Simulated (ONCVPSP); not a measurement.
**Am (Z = 95): one change to an ONCV potential, before and after**

americium, optimised norm-conserving Vanderbilt (ONCV), made with ONCVPSP 4.0.1 (PBE, scalar-relativistic). Core [Xe] 4f14 5d10, reference 5f7 6s2 6p6 7s1.75 7p0.25. Waves: 6s+7s: rc 2.45 bohr, ncon 3, nbas 6, qcut 6.3 1/bohr, 2 projectors; 6p+7p: rc 2.90 bohr, ncon 4, nbas 9, qcut 4.6 1/bohr, 2 projectors; d scattering state at 0.46 Ha: rc 2.30 bohr, ncon 3, nbas 7, qcut 3.5 1/bohr, 3 projectors, debl 1.6 Ha; 5f: rc 1.80 bohr, ncon 4, nbas 8, qcut 9.3 1/bohr, local. Local part: the f channel. Core correction: Teter function, fcfact 3.75, rcfact 1.3.

In the d channel the program set the typed energies aside and used 0.050, 1.650, 3.250 Ha.

Change: core correction Teter function, fcfact 3.75, rcfact 1.9.

Cutoffs: the cutoffs (Ha) at which the residual kinetic energy of the hardest occupied pseudo-wave falls to 1 and 0.1 mHa per electron; they do not see the model core or the augmentation charge, which bear on the density cutoff. Errors are all-electron minus pseudo energies relative to the spin-unpolarised reference configuration.

**Question.** Predict the effect on cutoff, ghosts and configuration errors.

**Answer.** The potential gets neither clearly harder nor softer (36 Ha and 39 Ha → 36 Ha and 39 Ha); both files keep a bound ghost (s); of the 4 tests that both files solve, the error grows in 3 and shrinks in 1 by more than 15 % and 0.3 meV (median size 4.9 → 25.4 meV). A model core, the more so a compact one, raises the density cutoff, which this test does not measure.

| quantity | base | changed |
| --- | --- | --- |
| cutoff, loose | 36 Ha | 36 Ha |
| cutoff, tight | 39 Ha | 39 Ha |
| bound ghosts | s | s |
| GHOST(+) flags under 300 eV | p at 9.1 eV, d at 179.9 eV | p at 9.1 eV, d at 179.9 eV |
| error for 5f7 6s2 6p6 7s2 7p0, meV [ΔE -0.74 eV] | +0.5 | +0.1 |
| error for 5f7 6s2 6p6 7s1 7p0, meV [ΔE 5.65 eV] | -3.9 | -8.9 |
| error for 5f7 6s2 6p6 7s0 7p0, meV [ΔE 17.53 eV] | -9.7 | -65 |
| error for 5f7 6s2 6p6 7s0 7p1, meV [ΔE 9.65 eV] | -5.9 | -42 |
| s: phases at 2.48 bohr within 0.05 rad from the reference energy up to (Ha; the scan ends near 5) | 4.9 | 4.9 |
| p: phases at 2.94 bohr within 0.05 rad from the reference energy up to (Ha; the scan ends near 5) | 0.3 | 0.3 |
| d: phases at 2.34 bohr within 0.05 rad from the reference energy up to (Ha; the scan ends near 5) | to the end of the scan | to the end of the scan |
| f: phases at 1.83 bohr within 0.05 rad from the reference energy up to (Ha; the scan ends near 5) | 1.0 | 1.0 |
| rms error of d²Exc/dni dnj with the model core, mHa | 1.64 | 3.29 |

 A true bound ghost makes a file unfit for plane-wave use even where its test errors are small: the radial tests pick states by their node count and pass the ghost by.

The phases are scanned on a grid, which can step over a narrow ghost, so a range of agreement may be shorter than given.

Timing: of two timed runs behind this, the shorter took 10 s of wall time and the longer 11 s, on one thread (processor not recorded).
